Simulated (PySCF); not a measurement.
Input of a run (PBE0-D3(BJ)/def2-SVP geometry optimisation, gas phase (PySCF 2.14.0)), started from GFN2-xTB:
```
{"job": {"xc": "PBE0", "basis": "def2-SVP", "d3": "d3bj", "grid": 1, "kind": "geom"}, "charge": 0, "multiplicity": 1}
Si     2.207450    -0.511660    -0.558460
C      0.344110    -0.161440    -0.692670
C     -0.365270    -0.227620     0.661010
Si    -2.192790     0.289990     0.564760
H      2.828550     0.533830     0.259580
H      2.801840    -0.514080    -1.896650
H      2.412260    -1.811170     0.086210
H      0.192380     0.824610    -1.137320
H     -0.123670    -0.875930    -1.372890
H     -0.285480    -1.244690     1.051720
H      0.156270     0.412730     1.376650
H     -2.268530     1.691720     0.146110
H     -2.815910     0.134740     1.880580
H     -2.892560    -0.546960    -0.412970
```

Output (energies in Eh, forces in Eh/bohr):
```
step   0  E = -660.61732932  max force = 0.018600
step   1  E = -660.62052435  max force = 0.004059
step   2  E = -660.62062142  max force = 0.001213
step   3  E = -660.62064748  max force = 0.000338
step   4  E = -660.62066260  max force = 0.000617
step   5  E = -660.62068343  max force = 0.001021
step   6  E = -660.62069613  max force = 0.000803
step   7  E = -660.62070668  max force = 0.000300
optimisation converged
```

Summarise the run.

The energy falls by 0.092 eV over 8 energy and gradient evaluations, the largest force component goes from 0.0186 to 3.0e-04 Eh/bohr, and the atoms move by 0.104 Å rms after alignment. Among the bonds, Si1–H5, Si1–H6, Si1–H7, Si4–H12, Si4–H13 and Si4–H14 change most and about equally (+0.031 to +0.032 Å). Bonds longer at the end by more than 0.005 Å: 10 of 13; shorter: 2. Among the angles that change most is Si1–C2–H9, from 110.1° to 107.8°. The energy never rose by more than 1e-6 Eh on the way. The first step brought 95 % of the lowering.

What are the final bond lengths?

Si1–C2 1.889 Å, C2–C3 1.533 Å, C3–Si4 1.889 Å, Si1–H5 1.497 Å, Si1–H6 1.496 Å, Si1–H7 1.497 Å, C2–H8 1.105 Å, C2–H9 1.104 Å, C3–H10 1.104 Å, C3–H11 1.104 Å, Si4–H12 1.497 Å, Si4–H13 1.496 Å, Si4–H14 1.497 Å. Numbering counts from 1 in the input's order; the species is `[SiH3]CC[SiH3]`.

The run used 114 basis functions and 43 SCF cycles in all. On an Arm Neoverse V2 with one thread (shared host), this took 30 s.

Whether it is a minimum is left open (no frequencies). The numbers are those of one conformer.

The values belong to the conformer `[SiH3:1][CH2:2][CH2:3][SiH3:4]`: Si1–C2–C3–Si4 180°.
